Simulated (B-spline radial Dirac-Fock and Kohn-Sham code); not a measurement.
**Form factor and incoherent scattering function of Bk**

System: neutral berkelium, configuration [Rn] 5f8 7s2 7p1 (not the ground configuration).

Input of the calculation (task.json; shells as n, l, electrons):

```json
{"items": [{
  "Z": 97,
  "q": 0,
  "cfg": [[1, 0, 2], [2, 0, 2], [2, 1, 6], [3, 0, 2], [3, 1, 6], [3, 2, 10], [4, 0, 2], [4, 1, 6], [4, 2, 10], [4, 3, 14], [5, 0, 2], [5, 1, 6], [5, 2, 10], [5, 3, 8], [6, 0, 2], [6, 1, 6], [7, 0, 2], [7, 1, 1]],
  "A": 247,
  "rrms": 5.8153,
  "do": ["scatter"],
  "s": [0.0, 0.04, 0.05, 0.06, 0.07, 0.08, 0.1, 0.13, 0.16, 0.19, 0.24, 0.3, 0.37, 0.45, 0.55, 0.68, 0.84, 1.04, 1.28, 1.58, 1.95, 2.4, 2.96],
  "pz": [0, 0.1, 0.2, 0.3, 0.4, 0.5, 0.6, 0.8, 1.0, 1.2, 1.4, 1.6, 1.8, 2.0, 2.5, 3.0, 4.0, 5.0, 7.0, 10.0, 15.0, 20.0, 30.0, 40.0, 60.0, 100.0],
  "hv_scatter": [1000, 2000, 5000, 30000, 50000, 200000, 500000, 1000000]
}]}
```

Command: `python xray_run.py task.json out`

Calculated with an atomic code on a B-spline grid, using Dirac-Fock densities. f₀ is the Fourier transform of the spherical electron density, S the Waller-Hartree incoherent function, and s = sin θ/λ. The electron scattering factor follows from the Mott-Bethe formula f_e = 0.023934 Å⁻¹·(Z − f₀)/s².

```tsv
s (Å⁻¹)	f₀	S	f_e (Å)
0	97.000	0.000	–
0.04	95.727	1.633	19.039
0.05	95.092	2.353	18.271
0.06	94.377	3.106	17.440
0.07	93.605	3.865	16.583
0.08	92.794	4.618	15.730
0.1	91.100	6.085	14.120
0.13	88.474	8.183	12.074
0.16	85.791	10.181	10.479
0.19	83.062	12.086	9.241
0.24	78.467	15.042	7.701
0.3	73.079	18.325	6.362
0.37	67.294	21.944	5.194
0.45	61.547	25.737	4.190
0.55	55.550	29.949	3.280
0.68	49.207	34.887	2.474
0.84	42.947	40.344	1.833
1.04	36.795	46.300	1.332
1.28	31.001	52.186	0.964
1.58	25.223	57.692	0.688
1.95	19.883	62.949	0.485
2.4	15.854	68.353	0.337
2.96	13.165	73.936	0.229
```

f₀ starts at the number of electrons, 97, and has fallen to half at s ≈ 0.70 Å⁻¹. The sum of ⟨r²⟩ over the electrons is 117.0 bohr². It fixes the forward electron scattering factor, f_e(0) = (a₀/3)Σ⟨r²⟩ = 20.646 Å.
